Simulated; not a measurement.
The antimony ion Sb4+, 47 electrons, occupied as [Kr] 4d8 5s1 5d2 (not the ground configuration).

Calculated with a radial shooting solver on a logarithmic mesh with Libxc functionals: scalar-relativistic Kohn-Sham, r2SCAN, spin-polarised, spherical densities, finite nucleus; open shells are filled with parallel spins first (spin-orbit coupling, left out, can overturn this in heavy ions); meta-GGA in the generalised Kohn-Sham scheme; Fermi nuclear charge, rms radius 4.6802 fm.

Energy parts (hartree):
total: -6474.54474
kinetic: 6772.14845
electron-nucleus: -15549.39922
Hartree: 2471.02978
exchange-correlation: -168.32375

Orbitals (lengths in bohr, moments of r in powers of bohr; <r^-3> diverges for s and p1/2; r(90%) holds 90 % of the orbital's charge):
[
 {"orbital": "1s up", "occ.": "1", "eigenvalue (hartree)": "-1118.203", "<r^-3>": "-", "r(90%)": "0.0511", "<r^2>": "0.001094"},
 {"orbital": "1s down", "occ.": "1", "eigenvalue (hartree)": "-1118.201", "<r^-3>": "-", "r(90%)": "0.0511", "<r^2>": "0.001094"},
 {"orbital": "2s up", "occ.": "1", "eigenvalue (hartree)": "-172.8839", "<r^-3>": "-", "r(90%)": "0.189", "<r^2>": "0.01772"},
 {"orbital": "2s down", "occ.": "1", "eigenvalue (hartree)": "-172.8437", "<r^-3>": "-", "r(90%)": "0.189", "<r^2>": "0.01772"},
 {"orbital": "2p up", "occ.": "3", "eigenvalue (hartree)": "-155.3490", "<r^-3>": "5037", "r(90%)": "0.174", "<r^2>": "0.01402"},
 {"orbital": "2p down", "occ.": "3", "eigenvalue (hartree)": "-155.3183", "<r^-3>": "5038", "r(90%)": "0.174", "<r^2>": "0.01401"},
 {"orbital": "3s up", "occ.": "1", "eigenvalue (hartree)": "-36.10232", "<r^-3>": "-", "r(90%)": "0.485", "<r^2>": "0.1243"},
 {"orbital": "3s down", "occ.": "1", "eigenvalue (hartree)": "-36.09117", "<r^-3>": "-", "r(90%)": "0.484", "<r^2>": "0.1242"},
 {"orbital": "3p up", "occ.": "3", "eigenvalue (hartree)": "-30.34946", "<r^-3>": "948.1", "r(90%)": "0.492", "<r^2>": "0.1249"},
 {"orbital": "3p down", "occ.": "3", "eigenvalue (hartree)": "-30.33361", "<r^-3>": "947.3", "r(90%)": "0.492", "<r^2>": "0.1249"},
 {"orbital": "3d up", "occ.": "5", "eigenvalue (hartree)": "-21.59608", "<r^-3>": "130.0", "r(90%)": "0.480", "<r^2>": "0.1104"},
 {"orbital": "3d down", "occ.": "5", "eigenvalue (hartree)": "-21.56455", "<r^-3>": "129.9", "r(90%)": "0.480", "<r^2>": "0.1103"},
 {"orbital": "4s up", "occ.": "1", "eigenvalue (hartree)": "-7.99965", "<r^-3>": "-", "r(90%)": "1.13", "<r^2>": "0.6911"},
 {"orbital": "4s down", "occ.": "1", "eigenvalue (hartree)": "-7.88185", "<r^-3>": "-", "r(90%)": "1.13", "<r^2>": "0.6918"},
 {"orbital": "4p up", "occ.": "3", "eigenvalue (hartree)": "-6.20148", "<r^-3>": "179.8", "r(90%)": "1.22", "<r^2>": "0.7953"},
 {"orbital": "4p down", "occ.": "3", "eigenvalue (hartree)": "-6.08355", "<r^-3>": "179.7", "r(90%)": "1.22", "<r^2>": "0.7953"},
 {"orbital": "4d up", "occ.": "5", "eigenvalue (hartree)": "-3.54118", "<r^-3>": "19.01", "r(90%)": "1.46", "<r^2>": "1.081"},
 {"orbital": "4d down", "occ.": "3", "eigenvalue (hartree)": "-3.41896", "<r^-3>": "19.11", "r(90%)": "1.45", "<r^2>": "1.073"},
 {"orbital": "5s up", "occ.": "1", "eigenvalue (hartree)": "-2.20300", "<r^-3>": "-", "r(90%)": "2.63", "<r^2>": "3.807"},
 {"orbital": "5s down", "occ.": "0", "eigenvalue (hartree)": "-2.01992", "<r^-3>": "-", "r(90%)": "2.61", "<r^2>": "3.750"},
 {"orbital": "5d up", "occ.": "2", "eigenvalue (hartree)": "-1.12164", "<r^-3>": "2.739", "r(90%)": "3.78", "<r^2>": "7.763"}
]

The highest occupied level is 5d up at -30.521 eV. The configuration is held as typed, so some empty levels lie below it. The density falls to 0.001 e/bohr^3 at r = 4.09 bohr. Spin moment in Bohr magnetons: 5. The spin density at the nucleus is 79.61 e/bohr^3 (1s 0.53, 2s -2.41, 3s 1.83, 4s 0.08, 5s 79.57). The electron density at the nucleus is 2.15e+05 e/bohr^3 (large components only).

Timing: the calculation behind this took 0.19 s (wall time) on one thread (processor not recorded).
